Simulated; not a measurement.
Results of a calculation; reference values are marked as such.
The selenium ion Se24+, configuration [Ne] (the NIST ground configuration).

Code: a radial shooting solver on a logarithmic mesh with Libxc functionals. Model: scalar-relativistic Kohn-Sham, LDA (Slater exchange, VWN5 correlation), spin-polarised, spherical densities, finite nucleus; Fermi nuclear charge, rms radius 4.14 fm.

Energy parts (hartree):
total: -2053.26711
kinetic: 2101.22512
electron-nucleus: -4428.11534
Hartree: 325.40821
exchange-correlation: -51.78511

Orbitals (lengths in bohr, moments of r in powers of bohr; r(max) is where P^2 peaks):
[
 {"orbital": "1s", "occ.": "2", "eigenvalue (hartree)": "-500.1826", "r(max)": "0.02883", "<r>": "0.04411", "<r^2>": "0.002618"},
 {"orbital": "2s", "occ.": "2", "eigenvalue (hartree)": "-98.00595", "r(max)": "0.1632", "<r>": "0.1924", "<r^2>": "0.04347"},
 {"orbital": "2p", "occ.": "6", "eigenvalue (hartree)": "-91.40718", "r(max)": "0.1302", "<r>": "0.1673", "<r^2>": "0.03403"},
 {"orbital": "3s", "occ.": "0", "eigenvalue (hartree)": "-38.77448", "r(max)": "0.4441", "<r>": "0.4691", "<r^2>": "0.2501"},
 {"orbital": "3p", "occ.": "0", "eigenvalue (hartree)": "-36.74523", "r(max)": "0.4271", "<r>": "0.4544", "<r^2>": "0.2379"}
]

The highest occupied level is 2p at -2487.3 eV. For comparison, the ionisation energy in NIST's Atomic Spectra Database is 2541 eV (semi-empirical). In exact Kohn-Sham theory the highest level is minus the ionisation energy, but local and semilocal functionals leave it too shallow, through self-interaction and a potential that decays too fast; potentials with the right tail come closer.

Timing: the run behind this needed 0.08 s of wall time on one thread (processor not recorded).
